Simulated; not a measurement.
The numbers below are computed, except where a source is named.
All-electron atom: neutral darmstadtium in [Hg] 5f14 6p5 6d10 7s1 (a chosen configuration; the ground configuration is not known). Code: a radial shooting solver on a logarithmic mesh with Libxc functionals. Model: Dirac Kohn-Sham, BLYP, spin-unpolarised, spherical densities, point nucleus; open shells are shared between the two j in proportion to 2j + 1.

Normalised radial functions P(r) = r R(r) (large component), r in bohr:

r           5f5/2    5f7/2
0.002728   0.0000   0.0000
0.004444   0.0000   0.0000
0.007239   0.0002   0.0001
0.0117     0.0011   0.0008
0.01906    0.0054   0.0043
0.03105    0.0254   0.0215
0.05058    0.1019   0.0910
0.0824     0.3177   0.2953
0.1332     0.6501   0.6259
0.2169     0.6206   0.6299
0.3534    -0.3445  -0.2923
0.5757    -1.2630  -1.2338
0.9378    -0.9358  -0.9564
1.516     -0.2825  -0.3046
2.469     -0.0321  -0.0377
4.022     -0.0010  -0.0014
6.552     0.0000  0.0000
10.67     0.0000  0.0000

5f5/2: eigenvalue -60.079 eV, 1 radial node at r = 0.308 bohr, <r> = 0.743 bohr, 90 % of the charge inside 1.13 bohr. 5f7/2: eigenvalue -54.699 eV, 1 radial node at r = 0.314 bohr, <r> = 0.761 bohr, 90 % of the charge inside 1.15 bohr.

Timing: the calculation behind this took 0.21 s (wall time) on one thread (processor not recorded).
